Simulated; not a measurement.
Rn4+, configuration [Hg] 6d2 (not the ground configuration).

Method: non-relativistic Kohn-Sham, BLYP, spin-polarised, spherical densities, point nucleus; open shells are filled with parallel spins first (spin-orbit coupling, left out, can overturn this in heavy ions); relativity is left out, which matters for an element this heavy; computed with a radial shooting solver on a logarithmic mesh with Libxc functionals.

Energy parts (Ry):
part                        energy
total                  -43733.2827
kinetic                 43725.3524
electron-nucleus      -103653.7191
Hartree                 16976.2016
exchange-correlation     -781.1177

Orbitals (lengths in bohr, moments of r in powers of bohr; <r^-3> diverges for s and p1/2):
orbital  occ.  eigenvalue (Ry)  <r^-3>      <r>      <r^2>
1s up       1        -6417.667       -  0.01759  0.0004134
1s down     1        -6417.667       -  0.01759  0.0004134
2s up       1        -1097.270       -  0.07383   0.006385
2s down     1        -1097.267       -  0.07383   0.006385
2p up       3        -1058.924   22780  0.06231   0.004697
2p down     3        -1058.922   22780  0.06231   0.004697
3s up       1        -270.3367       -   0.1849    0.03893
3s down     1        -270.3352       -   0.1849    0.03893
3p up       3        -251.8731    5070   0.1757    0.03565
3p down     3        -251.8716    5070   0.1757    0.03565
3d up       5        -217.3787   914.4   0.1527    0.02718
3d down     5        -217.3763   914.4   0.1527    0.02718
4s up       1        -65.99253       -   0.4002     0.1802
4s down     1        -65.99006       -   0.4002     0.1802
4p up       3        -57.71477    1256   0.4014     0.1825
4p down     3        -57.71208    1256   0.4014     0.1825
4d up       5        -42.35971   204.8   0.4017     0.1856
4d down     5        -42.35642   204.8   0.4017     0.1856
4f up       7        -21.33270   49.51   0.3992     0.1879
4f down     7        -21.32911   49.51   0.3992     0.1879
5s up       1        -15.19911       -   0.8581     0.8224
5s down     1        -15.18850       -   0.8582     0.8225
5p up       3        -12.22458   264.6   0.9064     0.9219
5p down     3        -12.21441   264.6   0.9064     0.9219
5d up       5         -7.19485   33.24    1.051      1.256
5d down     5         -7.18377   33.27    1.049      1.252
6s up       1         -4.25624       -    1.915      4.071
6s down     1         -4.18736       -    1.898      4.001
6p up       0         -3.44075   45.32    2.124      5.017
6p down     0         -3.35556   47.02    2.107      4.946
6d up       2         -2.22396   4.835    2.701      8.131
6d down     0         -2.12320   4.831    2.720      8.276
7s up       0         -1.85605       -    3.679      15.02

The highest occupied level is 6d up at -30.259 eV. The configuration is held as typed, so some empty levels lie below it. Virial ratio -V/T = 2.00018. Summed over all electrons, <r^2> = 50.60 bohr^2, which gives a Langevin (diamagnetic) susceptibility term of -40.1 x 10^-6 cm^3/mol. The density falls to 0.001 e/bohr^3 at r = 4.15 bohr. Spin moment in Bohr magnetons: 2. The electron density at the nucleus is 4.58e+05 e/bohr^3.

Time and hardware: the run behind this took 0.35 s (wall time) on one thread (processor not recorded).
